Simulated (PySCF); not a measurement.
Species: CH₆BBiO.
Structure used (PBE0-D3(BJ)/def2-SVP), in Å, numbered top down from 1:
```
atom  x, y, z in Å
C1     1.3022    0.9050    0.0991
O2     1.0289   -0.3979    0.5470
B3     0.0059   -1.1816    0.2013
Bi4   -1.6992   -0.6929   -1.3764
H5     1.4568    1.5549    0.9727
H6     0.4786    1.3122   -0.5088
H7     2.2277    0.8954   -0.4958
H8    -0.0140   -2.2832    0.7064
H9    -2.8987   -1.1655   -0.1286
H10   -1.8396    1.0355   -0.8934
```

Computed with PBE0-D3(BJ)/def2-SVP geometry optimisation, gas phase, def2 core potentials past Kr in PySCF.

Masses are those of the commonest isotopes; rigid-rotor values at the optimised geometry. The values belong to one conformer with, in the numbering `[CH3:1][O:2][BH:3][BiH2:4]`, C1–O2–B3–Bi4 3°, O2–B3–Bi4–H -130° and -39°.

**Question.** What are A, B and C (cm⁻¹)?

**Answer.** Ia = 43.47, Ib = 363.54, Ic = 397.44 u·Å²; 505379 MHz·u·Å²/I gives 11625, 1390 and 1272 MHz, that is A = 0.38778, B = 0.04637, C = 0.04242 cm⁻¹.

**Question.** Classify the top.

**Answer.** A near-prolate asymmetric top. Ray's parameter κ = (2B − A − C)/(A − C) = -0.977; −1 is the prolate and +1 the oblate limit.

**Question.** Is it planar, by Δ = Ic − Ia − Ib?

**Answer.** Not planar: Δ = Ic − Ia − Ib = -9.57 u·Å². For a rigid frame Δ = −2 Σ m c², so Σ m c² = 4.79 u·Å² lies off the ab plane: 4.75 from hydrogen and 0.03 from heavier atoms. The atom farthest from that plane is 1.40 Å away.

**Question.** Give the other two planar moments, Paa and Pbb, and the rms extents of the mass along the axes.

**Answer.** Paa = Σ m a² = (Ib + Ic − Ia)/2 = 358.76 and Pbb = Σ m b² = (Ia + Ic − Ib)/2 = 38.69 u·Å². With the mass M = 254.03 u, the rms extents √(P/M) along a, b and c are 1.19, 0.39, 0.14 Å.

**Question.** Which types of transition are allowed, and where do some lines up to J = 4 fall?

**Answer.** The dipole components are |μa| = 1.06 D, |μb| = 1.34 D, |μc| = 0.78 D. The squared components, which scale the intensities, stand as 0.62 : 1.00 : 0.34 (a : b : c). Some lines, for components of 0.1 D or more:

```json
{"type": "a", "branch": "Q", "J(Ka,Kc)": "3(1,2) ← 3(1,3)", "MHz": "711", "lower level (cm⁻¹)": "0.864"}
{"type": "c", "branch": "Q", "J(Ka,Kc)": "2(1,2) ← 2(0,2)", "MHz": "10118", "lower level (cm⁻¹)": "0.266"}
{"type": "b", "branch": "Q", "J(Ka,Kc)": "3(1,2) ← 3(0,3)", "MHz": "10655", "lower level (cm⁻¹)": "0.533"}
{"type": "b", "branch": "Q", "J(Ka,Kc)": "4(1,3) ← 4(0,4)", "MHz": "10900", "lower level (cm⁻¹)": "0.887"}
{"type": "c", "branch": "R", "J(Ka,Kc)": "1(1,0) ← 0(0,0)", "MHz": "13015", "lower level (cm⁻¹)": "0.000"}
{"type": "c", "branch": "R", "J(Ka,Kc)": "3(2,1) ← 2(1,1)", "MHz": "38696", "lower level (cm⁻¹)": "0.616"}
{"type": "b", "branch": "Q", "J(Ka,Kc)": "4(3,1) ← 4(2,2)", "MHz": "51460", "lower level (cm⁻¹)": "2.262"}
{"type": "b", "branch": "R", "J(Ka,Kc)": "4(3,2) ← 3(2,1)", "MHz": "62117", "lower level (cm⁻¹)": "1.906"}
{"type": "c", "branch": "R", "J(Ka,Kc)": "4(3,1) ← 3(2,1)", "MHz": "62117", "lower level (cm⁻¹)": "1.906"}
{"type": "c", "branch": "R", "J(Ka,Kc)": "4(4,0) ← 3(3,0)", "MHz": "82708", "lower level (cm⁻¹)": "3.623"}
```

Stationary, but not proved a minimum. These are rigid-rotor constants of the computed structure; measured ground-state constants (B0) also hold zero-point vibration. A rigid rotor knows nothing of internal rotation, which can split or shift real lines. Quadrupole hyperfine structure (11B) is left out.

Time: 17 s of wall time; peak memory 0.47 GiB. Hardware: one thread, Arm Neoverse V2 (aarch64), shared host with 64 logical CPUs at a one-minute load of 12. These figures are those of the optimisation.
